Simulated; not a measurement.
Results of a calculation; reference values are marked as such.
Polarisability of neutral berkelium, [Rn] 5f9 7s2, at imaginary frequency. Code: a radial shooting solver on a logarithmic mesh with Libxc functionals. Model: scalar-relativistic Kohn-Sham, LDA (Slater exchange, VWN5 correlation), spin-polarised, spherical densities, finite nucleus; open shells are filled with parallel spins first (spin-orbit coupling, left out, can overturn this in heavy ions); Fermi nuclear charge, rms radius 5.82 fm (estimated from 0.836 A^(1/3) + 0.57 fm). Response by self-consistent Sternheimer equations with the Hartree and adiabatic LDA kernel, the relativistic mass of each level held fixed and spin-orbit coupling left out.

| w (hartree) | alpha1(iw) (bohr^3) |
|---|---|
| 0.00266 | 123.8 |
| 0.0143 | 122.5 |
| 0.0360 | 116.1 |
| 0.0697 | 99.73 |
| 0.118 | 74.72 |
| 0.186 | 49.75 |
| 0.280 | 31.29 |
| 0.413 | 19.67 |
| 0.605 | 12.67 |
| 0.892 | 8.259 |
| 1.35 | 5.204 |
| 2.12 | 2.997 |
| 3.59 | 1.476 |
| 6.94 | 0.5502 |
| 17.5 | 0.1210 |

Static values: alpha1 = 123.8 bohr^3 (18.35 angstrom^3; uncoupled 236.1). C6 = 1816, triple-dipole C9 = 157800 atomic units. One-pole (London) frequency 4 C6 / (3 alpha1^2) = 0.158 hartree, against 0.083 for minus the highest occupied eigenvalue. Recommended static value: 125 bohr^3 (Schwerdtfeger and Nagle, 2023 table).

The calculation behind this needed 2.8 s (wall time) on one thread (processor not recorded).
